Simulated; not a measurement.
The numbers below are computed, except where a source is named.
The nuclear charge of the neptunium ion Np2+ is varied continuously with 91 electrons held in [Rn] 5f5. Level of theory: Dirac Kohn-Sham, PBE, spin-unpolarised, spherical densities, point nucleus; open shells fill j = l - 1/2 first (a radial shooting solver on a logarithmic mesh with Libxc functionals). By the Hellmann-Feynman theorem dE/dZ = E(electron-nucleus)/Z, the electronic potential at the nucleus.

| Z | E (hartree) | E(electron-nucleus)/Z (hartree) | HOMO | e(HOMO) (eV) | <r> HOMO (bohr) |
|---|---|---|---|---|---|
| 92 | -28082.5925 | -788.589 | 5f5/2 | -3.808 | 1.803 |
| 92.5 | -28478.8102 | -796.285 | 5f5/2 | -8.502 | 1.578 |
| 93 | -28878.8832 | -804.014 | 5f5/2 | -14.390 | 1.448 |
| 93.5 | -29282.8322 | -811.791 | 5f5/2 | -21.096 | 1.356 |
| 94 | -29690.6838 | -819.625 | 5f5/2 | -28.455 | 1.285 |

The central difference of E at Z = 93 is -804.022 hartree, to compare with the third column; the second derivative is -15.5 hartree.

Run times: 5 timed runs behind this took 0.23 to 0.28 s of wall time each (median 0.23 s), on one thread (processor not recorded).
